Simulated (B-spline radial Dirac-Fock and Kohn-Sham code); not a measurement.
## At⁸²⁺: scattering cross sections and density moments

System: the At⁸²⁺ ion in the configuration [He] 2s1.

Level of theory: configuration-average Dirac-Fock orbitals; a radial atomic solver.

* Sum of ⟨r⟩: 0.09136 bohr
* Sum of ⟨r²⟩: 0.005087 bohr²
* Sum of ⟨1/r⟩: 242.98 per bohr
* Langevin diamagnetic susceptibility: -0.00403 × 10⁻⁶ cm³/mol
* Lamb shielding (α²/3)Σ⟨1/r⟩: 4313 ppm

Coherent scattering is the Thomson cross section weighted by f₀², without anomalous dispersion; incoherent scattering is Klein-Nishina weighted by S. The Lamb formula is the non-relativistic shielding expression. Electron correlation is left out. A dash stands where the photon energy is too low for the impulse approximation behind that column.

| hν (keV) | coherent (b) | incoherent (b) | incoherent per electron (b) |
| --- | --- | --- | --- |
| 1 | 5.987 | – | – |
| 2 | 5.985 | – | – |
| 5 | 5.975 | – | – |
| 8.0478 | 5.956 | – | – |
| 10 | 5.939 | – | – |
| 20 | 5.800 | – | – |
| 100 | 3.567 | – | – |
| 200 | 2.058 | 0.6094 | 0.203 |

Values without a named source are computed, but for edge energies of neutral atoms, which are taken from tables.
